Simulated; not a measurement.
The numbers below are computed, except where a source is named.
Neutral actinium inside a hard spherical wall (all orbitals vanish at R), configuration held at [Rn] 6d1 7s2 and not refilled when levels cross. Code: a radial shooting solver on a logarithmic mesh with Libxc functionals. Model: scalar-relativistic Kohn-Sham, LDA (Slater exchange, Perdew-Wang correlation), spin-polarised, spherical densities, finite nucleus; open shells are filled with parallel spins first (spin-orbit coupling, left out, can overturn this in heavy ions); Fermi nuclear charge, rms radius 5.6697 fm. Eigenvalues in eV for spin up, with the zero of energy where the potential of the charges vanishes at infinity; a dash marks a level that is unbound or too diffuse for the functional's potential to be trusted. A positive occupied level is held by the wall or, in an anion where self-interaction has pushed it up, behind a barrier. The pressure on the wall is -dE/dV.

R (bohr)  E (hartree)  kinetic (hartree)    e(6s)    e(6p)   e(7s)   e(6d)  e(7p, empty)  e(7d, empty)  pressure (GPa)
free      -25678.4627          29766.411  -40.818  -20.363  -4.221  -2.536        -1.322             -               0
20        -25678.4627          29766.411  -40.818  -20.363  -4.221  -2.536        -1.321         0.636        < 0.0001
15        -25678.4627          29766.412  -40.815  -20.360  -4.218  -2.533        -1.306         1.075        0.000262
8         -25678.4377          29766.585  -39.950  -19.536  -3.469  -1.787         0.263         6.265           0.871
7         -25678.3979          29766.799  -39.180  -18.817  -2.629  -1.069         1.766         9.555            2.95
6         -25678.2928          29767.293  -37.840  -17.584  -0.788   0.320         4.868        15.441            10.9
5         -25677.9902          29768.608  -35.395  -15.355   3.649   3.243        11.835        26.893            47.6
3.5       -25675.4908          29778.805  -25.010   -4.779  31.205  18.908        49.259        78.052             803
3         -25672.1850          29791.167  -16.025    5.869  60.450  34.831        85.333        122.76            2580
2         -25639.6122          29900.184   50.600   90.828  266.26  150.69        320.57        389.76           48700
1.5       -25549.9646          30170.785   220.46   294.59  674.48  389.78        764.02        859.35          358000

Cost: 11 timed runs behind this took 0.22 to 0.25 s of wall time each (median 0.23 s), on one thread (processor not recorded).
